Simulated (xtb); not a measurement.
Relaxation of H9Si4 (intended: SMILES [SiH3][SiH][SiH2][SiH3]; every atom displaced at random, sigma 0.10 A). Method: GFN2-xTB as run in xtb 6.7.1.

```bash
xtb start.xyz --gfn 2 --chrg 0 --uhf 1 --ohess vtight --cycles 600 --iterations 500
```

```xyz
13

Si    -1.439881     1.837489    -1.468309
Si     0.399077     0.439511    -1.399173
Si     1.355680    -0.419240     0.510352
Si     0.272720    -1.993604     1.678962
H     -1.769396     2.376346    -2.787605
H     -1.470614     2.824300    -0.246141
H     -2.810711     1.059841    -1.118749
H      1.303711     1.131610    -2.217038
H      2.575541    -1.021133    -0.116327
H      1.872449     0.665417     1.333700
H      0.800912    -2.172313     2.992583
H     -1.217701    -1.467175     1.966906
H      0.128118    -3.261031     0.870865
```

Output:

```
   -------------------------------------------------
          |                Calculation Setup                |
           -------------------------------------------------

          program call               : xtb start.xyz --gfn 2 --chrg 0 --uhf 1 --ohess vtight --cycles 600 --iterations 500
          coordinate file            : start.xyz


           -------------------------------------------------
          |                 G F N 2 - x T B                 |
           -------------------------------------------------

        Reference                      10.1021/acs.jctc.8b01176
      * Hamiltonian:
        H0-scaling (s, p, d)           1.850000    2.230000    2.230000
        zeta-weighting                 0.500000
      * Dispersion:
        s8                             2.700000
        a1                             0.520000
        a2                             5.000000
        s9                             5.000000
      * Repulsion:
        kExp                           1.500000    1.000000
        rExp                           1.000000
      * Coulomb:
        alpha                          2.000000
        third order                    shell-resolved
        anisotropic                    true
        a3                             3.000000
        a5                             4.000000
        cn-shift                       1.200000
        cn-exp                         4.000000
        max-rad                        5.000000


          ...................................................
          :                      SETUP                      :
          :.................................................:
          :  # basis functions                  49          :
          :  # atomic orbitals                  45          :
          :  # shells                           21          :
          :  # electrons                        25          :
          :  max. iterations                   500          :
          :  Hamiltonian                  GFN2-xTB          :
          :  restarted?                      false          :
          :  GBSA solvation                  false          :
          :  PC potential                    false          :
          :  electronic temp.          300.0000000     K    :
          :  accuracy                    1.0000000          :
          :  -> integral cutoff          0.2500000E+02      :
          :  -> integral neglect         0.1000000E-07      :
          :  -> SCF convergence          0.1000000E-05 Eh   :
          :  -> wf. convergence          0.1000000E-03 e    :
          :  Broyden damping             0.4000000          :
          :  net charge                          0          :
          :  unpaired electrons                  1          :
          ...................................................

 iter      E             dE          RMSdq      gap      omega  full diag
   1    -11.3463659 -0.113464E+02  0.567E+00    2.35       0.0  T
   2    -11.4836229 -0.137257E+00  0.321E+00    1.54       1.0  T
   3    -11.4875306 -0.390778E-02  0.191E+00    2.04       1.0  T
   4    -11.4911769 -0.364622E-02  0.104E+00    1.79       1.0  T
   5    -11.4922559 -0.107900E-02  0.421E-01    1.83       1.0  T
   6    -11.4923102 -0.543790E-04  0.296E-01    1.84       1.0  T
   7    -11.4923334 -0.231629E-04  0.137E-01    1.86       1.0  T
   8    -11.4923608 -0.273687E-04  0.113E-01    1.86       1.0  T
   9    -11.4923716 -0.108255E-04  0.660E-02    1.87       1.0  T
  10    -11.4923752 -0.363594E-05  0.225E-02    1.87       1.2  T
  11    -11.4923756 -0.323976E-06  0.112E-02    1.87       2.5  T
  12    -11.4923758 -0.258409E-06  0.371E-03    1.87       7.5  T
  13    -11.4923758 -0.181330E-07  0.187E-03    1.87      14.9  T
  14    -11.4923758 -0.101614E-07  0.439E-04    1.87      63.2  T
  15    -11.4923758 -0.210964E-09  0.230E-04    1.87     120.5  T

   *** convergence criteria satisfied after 15 iterations ***

         #    Occupation            Energy/Eh            Energy/eV
      -------------------------------------------------------------
         1        2.0000           -0.7730913             -21.0369
       ...           ...                  ...                  ...
         7        2.0000           -0.4208521             -11.4520
         8        2.0000           -0.4180019             -11.3744
         9        2.0000           -0.4010338             -10.9127
        10        2.0000           -0.3943201             -10.7300
        11        2.0000           -0.3722464             -10.1293
        12        2.0000           -0.3516615              -9.5692
        13        1.0000           -0.2872377              -7.8161 (HOMO)
        14                         -0.2184841              -5.9453 (LUMO)
        15                         -0.2088209              -5.6823
        16                         -0.1974633              -5.3732
        17                         -0.1927112              -5.2439
[...]
                xx          xy          yy          xz          yz          zz
 q only:       -1.836       2.272       0.065       0.447       3.338       1.772
  q+dip:       -1.770       1.345       1.503       1.480       1.788       0.268
   full:       -1.610       2.418       1.277       0.832       2.410       0.334

           -------------------------------------------------
          |                Geometry Summary                 |
           -------------------------------------------------

      molecular mass/u    :      121.4134616
   center of mass at/Å    :        0.1067833      -0.0265585      -0.1806181
  moments of inertia/u·Å² :        0.1352787E+03   0.4686162E+03   0.5785660E+03
rotational constants/cm⁻¹ :        0.1246141E+00   0.3597321E-01   0.2913692E-01

 * 12 selected distances

     #   Z          #   Z                                           value/Å
     1  14 Si       2  14 Si                                      2.2939021
     2  14 Si       3  14 Si                                      2.3055519
     3  14 Si       4  14 Si                                      2.3091002 (max)
     1  14 Si       5   1 H                                       1.4674056
     1  14 Si       6   1 H                                       1.4708465
     1  14 Si       7   1 H                                       1.4672606
     2  14 Si       8   1 H                                       1.4807584
     3  14 Si       9   1 H                                       1.4768991
     3  14 Si      10   1 H                                       1.4796696
     4  14 Si      11   1 H                                       1.4636327 (min)
     4  14 Si      12   1 H                                       1.4649084
     4  14 Si      13   1 H                                       1.4636787

 * 2 distinct bonds (by element types)

   Z      Z             #   av. dist./Å        max./Å        min./Å
   1 H   14 Si          9     1.4705622     1.4807584     1.4636327
  14 Si  14 Si          3     2.3028514     2.3091002     2.2939021

           -------------------------------------------------
          |               Frequency Printout                |
           -------------------------------------------------
 projected vibrational frequencies (cm⁻¹)
eigval :       -0.00    -0.00    -0.00     0.00     0.00     0.00
eigval :       17.67    29.51    51.19    60.50   120.19   270.93
eigval :      327.51   371.57   394.81   421.48   435.85   440.34
eigval :      467.63   538.67   546.36   579.66   617.03   781.62
eigval :      796.02   810.57   817.10   832.32   845.56   854.99
eigval :     2065.11  2075.66  2111.52  2165.51  2203.73  2207.80
eigval :     2232.01  2241.38  2246.18
 reduced masses (amu)
   1: 25.16   2: 25.08   3: 24.66   4: 24.61   5: 24.37   6: 24.35   7: 18.88   8:  1.96
   9:  9.32  10: 16.28  11: 23.88  12:  4.92  13:  4.67  14: 20.84  15:  4.05  16:  5.86
  17:  6.09  18:  6.40  19: 23.09  20:  3.96  21: 22.54  22:  5.80  23:  4.50  24:  3.50
  25:  3.12  26:  2.06  27:  1.83  28:  1.79  29:  1.81  30:  2.18  31:  1.89  32:  1.92
  33:  1.77  34:  1.98  35:  2.08  36:  1.45  37:  1.95  38:  2.10  39:  1.52
 IR intensities (km·mol⁻¹)
   1:  0.03   2:  0.01   3:  0.04   4:  0.01   5:  0.03   6:  0.04   7:  0.06   8:  0.04
   9:  0.68  10:  0.22  11:  0.78  12: 10.98  13: 31.37  14: 10.19  15: 56.02  16: 47.04
  17:  8.18  18: 18.89  19: 13.63  20: 36.84  21: 36.97  22:626.58  23:358.72  24:305.94
  25:862.09  26:167.27  27:161.27  28:145.82  29:155.58  30:119.64  31:355.09  32:283.25
  33:203.17  34:347.01  35:451.25  36:132.07  37:375.19  38:436.50  39:173.58
 Raman intensities (Ä⁴*amu⁻¹)
   1:  0.00   2:  0.00   3:  0.00   4:  0.00   5:  0.00   6:  0.00   7:  0.00   8:  0.00
   9:  0.00  10:  0.00  11:  0.00  12:  0.00  13:  0.00  14:  0.00  15:  0.00  16:  0.00
Molecule has no symmetry elements
It seems to be the C1 point group
  17:  0.00  18:  0.00  19:  0.00  20:  0.00  21:  0.00  22:  0.00  23:  0.00  24:  0.00
  25:  0.00  26:  0.00  27:  0.00  28:  0.00  29:  0.00  30:  0.00  31:  0.00  32:  0.00
  33:  0.00  34:  0.00  35:  0.00  36:  0.00  37:  0.00  38:  0.00  39:  0.00
 output can be read by thermo (or use thermo option).
 writing <g98.out> molden fake output.
 recommended (thermochemical) frequency scaling factor: 1.0
           -------------------------------------------------
          |             Thermodynamic Functions             |
           -------------------------------------------------

c1  symmetry found (for desy threshold:  0.10E+00) used in thermo

          ...................................................
          :                      SETUP                      :
          :.................................................:
          :  # frequencies                          33      :
          :  # imaginary freq.                       0      :
          :  linear?                             false      :
          :  only rotor calc.                    false      :
          :  symmetry                               c1      :
          :  rotational number                       1      :
          :  scaling factor                  1.0000000      :
          :  rotor cutoff                   50.0000000 cm⁻¹ :
          :  imag. cutoff                  -20.0000000 cm⁻¹ :
          :.................................................:

    mode    ω/cm⁻¹     T·S(HO)/kcal·mol⁻¹    T·S(FR)/kcal·mol⁻¹   T·S(vib)
   ------------------------------------------------------------------------
       1     17.67    -2.05138 (  1.54%)    -1.36400 ( 98.46%)    -1.37455
       2     29.51    -1.74787 ( 10.82%)    -1.21237 ( 89.18%)    -1.27029
       3     51.19    -1.42242 ( 52.35%)    -1.04933 ( 47.65%)    -1.24465
       4     60.50    -1.32405 ( 68.19%)    -0.99988 ( 31.81%)    -1.22092
       5    120.19    -0.92344 ( 97.09%)    -0.79662 (  2.91%)    -0.91976
       6    270.93    -0.47415 ( 99.88%)    -0.55591 (  0.12%)    -0.47424
   ------------------------------------------------------------------------

   temp. (K)  partition function   enthalpy   heat capacity  entropy
                                   cal/mol     cal/K/mol   cal/K/mol   J/K/mol
 298.15  VIB  0.229E+05             4979.397     27.840     31.824
         ROT  0.463E+06              888.752      2.981     28.904
         INT  0.106E+11             5868.149     30.821     60.728
         TR   0.129E+28             1481.254      4.968     40.278
         TOT                        7349.4028    35.7891   101.0061   422.6096

       T/K    H(0)-H(T)+PV         H(T)/Eh          T*S/Eh         G(T)/Eh
   ------------------------------------------------------------------------
    298.15    0.117120E-01    0.822851E-01    0.479913E-01    0.342938E-01
   ------------------------------------------------------------------------

         :::::::::::::::::::::::::::::::::::::::::::::::::::::
         ::                  THERMODYNAMIC                  ::
         :::::::::::::::::::::::::::::::::::::::::::::::::::::
         :: total free energy         -11.385579990764 Eh   ::
         ::.................................................::
         :: total energy              -11.419873793710 Eh   ::
         :: zero point energy           0.070573049912 Eh   ::
         :: G(RRHO) w/o ZPVE           -0.036279246967 Eh   ::
         :: G(RRHO) contrib.            0.034293802946 Eh   ::
         :::::::::::::::::::::::::::::::::::::::::::::::::::::

optimized geometry written to: xtbopt.xyz


           -------------------------------------------------
          | TOTAL ENERGY              -11.419873793710 Eh   |
          | TOTAL ENTHALPY            -11.337588724956 Eh   |
          | TOTAL FREE ENERGY         -11.385579990764 Eh   |
          | GRADIENT NORM               0.000364089857 Eh/α |
          | HOMO-LUMO GAP               2.107545336104 eV   |
           -------------------------------------------------
```

xtb reports convergence, with a final gradient norm of 0.00036 Eh/bohr and no imaginary frequencies: the radical has relaxed to a minimum with the intended bonds.
